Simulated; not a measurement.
The radium ion Ra16+, configuration [Xe] 4f14 5d4.

Calculated with a radial shooting solver on a logarithmic mesh with Libxc functionals: scalar-relativistic Kohn-Sham, SCAN, spin-polarised, spherical densities, finite nucleus; open shells are filled with parallel spins first (spin-orbit coupling, left out, can overturn this in heavy ions); meta-GGA in the generalised Kohn-Sham scheme; Fermi nuclear charge, rms radius 5.7211 fm.

Energy parts (eV):
total: -677121.55
kinetic: 782360.33
electron-nucleus: -1680262.59
Hartree: 232383.64
exchange-correlation: -11602.93

Orbitals (lengths in bohr, moments of r in powers of bohr):
orbital  occ.  eigenvalue (eV)      <r^2>
1s up       1        -104551.6  0.0002963
1s down     1        -104551.5  0.0002963
2s up       1        -19504.68   0.004449
2s down     1        -19504.05   0.004449
2p up       3        -16486.68   0.003895
2p down     3        -16486.03   0.003895
3s up       1        -5083.921    0.02847
3s down     1        -5083.626    0.02847
3p up       3        -4231.920    0.03008
3p down     3        -4231.544    0.03008
3d up       5        -3438.971    0.02502
3d down     5        -3438.324    0.02502
4s up       1        -1482.795     0.1327
4s down     1        -1481.692     0.1327
4p up       3        -1202.173     0.1532
4p down     3        -1201.149     0.1530
4d up       5        -901.0405     0.1683
4d down     5        -899.7911     0.1679
4f up       7        -576.8568     0.1727
4f down     7        -575.4340     0.1716
5s up       1        -535.4838     0.5654
5s down     1        -529.1448     0.5613
5p up       3        -446.7413     0.6861
5p down     3        -439.7607     0.6815
5d up       4        -344.2861     0.8705

The highest occupied level is 5d up at -344.29 eV. The spin density at the nucleus is -47.84 e/bohr^3 (1s -2.91, 2s -3.78, 3s -0.52, 4s 25.36, 5s -65.99). The electron density at the nucleus is 4.845e+06 e/bohr^3 (large components only).

Empty levels of this run are not shown, since the potential may be unsettled where no density lies.

The run behind this needed 0.23 s on one thread (processor not recorded).
